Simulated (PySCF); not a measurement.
Isomers of C4H9ClO2Si2, mass 179.983 u with the commonest isotopes. Level of theory: PBE0/pcSseg-1 in PySCF (dipole) on a GFN2-xTB geometry, gas phase. One conformer each, none proved a minimum here; rigid rotors.

Task: Order these by radius of gyration √(Σ m r²/M), smallest first.
A. `[CH3:1][C:2](=[O:3])[C@@H:4]1[CH2:5][Si@H:6]([Cl:7])[O:8][SiH2:9]1` with C1–C2–C4–C5 -157°, C2–C4–C5–Si6 -147°, C4–C5–Si6–Cl7 135°, C5–Si6–O8–Si9 -3°, Si6–O8–Si9–C4 -11°
B. `[CH2:1]=[C:2]1[SiH2:3][O:4][Si@@:5]1([Cl:6])[CH2:7][O:8][CH3:9]` with O4–Si5–C7–O8 66°, Si5–C7–O8–C9 -176°
C. `[CH2:1]=[C:2]([SiH2:3][O:4][SiH2:5][Cl:6])[C:7]([CH3:8])=[O:9]` with C1–C2–Si3–O4 -149°, C2–Si3–O4–Si5 23°, Si3–O4–Si5–Cl6 152°, C1–C2–C7–C8 -61°

Result: B (2.292 Å), A (2.416 Å), C (2.539 Å).

Task: Order these by rotational constant B, largest first.
A. `[CH2:1]=[C:2]([SiH2:3][O:4][SiH2:5][Cl:6])[C:7]([CH3:8])=[O:9]` with C1–C2–Si3–O4 -149°, C2–Si3–O4–Si5 23°, Si3–O4–Si5–Cl6 152°, C1–C2–C7–C8 -61°
B. `[CH3:1][C:2](=[O:3])[C@@H:4]1[CH2:5][Si@H:6]([Cl:7])[O:8][SiH2:9]1` with C1–C2–C4–C5 -157°, C2–C4–C5–Si6 -147°, C4–C5–Si6–Cl7 135°, C5–Si6–O8–Si9 -3°, Si6–O8–Si9–C4 -11°
C. `[CH2:1]=[C:2]1[SiH2:3][O:4][Si@@:5]1([Cl:6])[CH2:7][O:8][CH3:9]` with O4–Si5–C7–O8 66°, Si5–C7–O8–C9 -176°

Result: C (832.7 MHz), B (583.3 MHz), A (531.7 MHz).

Task: Order these by rotational constant C, smallest first.
A. `[CH3:1][C:2](=[O:3])[C@@H:4]1[CH2:5][Si@H:6]([Cl:7])[O:8][SiH2:9]1` with C1–C2–C4–C5 -157°, C2–C4–C5–Si6 -147°, C4–C5–Si6–Cl7 135°, C5–Si6–O8–Si9 -3°, Si6–O8–Si9–C4 -11°
B. `[CH2:1]=[C:2]1[SiH2:3][O:4][Si@@:5]1([Cl:6])[CH2:7][O:8][CH3:9]` with O4–Si5–C7–O8 66°, Si5–C7–O8–C9 -176°
C. `[CH2:1]=[C:2]([SiH2:3][O:4][SiH2:5][Cl:6])[C:7]([CH3:8])=[O:9]` with C1–C2–Si3–O4 -149°, C2–Si3–O4–Si5 23°, Si3–O4–Si5–Cl6 152°, C1–C2–C7–C8 -61°

Result: C (451.6 MHz), A (512.6 MHz), B (626.0 MHz).

```csv
SMILES,point group,Ia (u·Å²),Ib (u·Å²),Ic (u·Å²),κ,μa (D),μb (D),μc (D)
C=C1[SiH2]O[Si@@]1(Cl)COC,C1,477.55,606.94,807.31,-0.04,1.88,0.82,1.59
CC(=O)[C@@H]1C[Si@H](Cl)O[SiH2]1,C1,248.25,866.44,985.96,-0.91,2.01,1.62,2.56
C=C([SiH2]O[SiH2]Cl)C(C)=O,C1,251.45,950.43,1119.00,-0.90,5.25,0.73,0.22
```

Run times: 3 timed runs behind this (PBE0/pcSseg-1 NMR shielding; inputs of 18 atoms) needed 51 to 63 s of wall time each, on one thread of Arm Neoverse V1 or Intel Xeon. The hosts were shared with other jobs, which can slow a run.
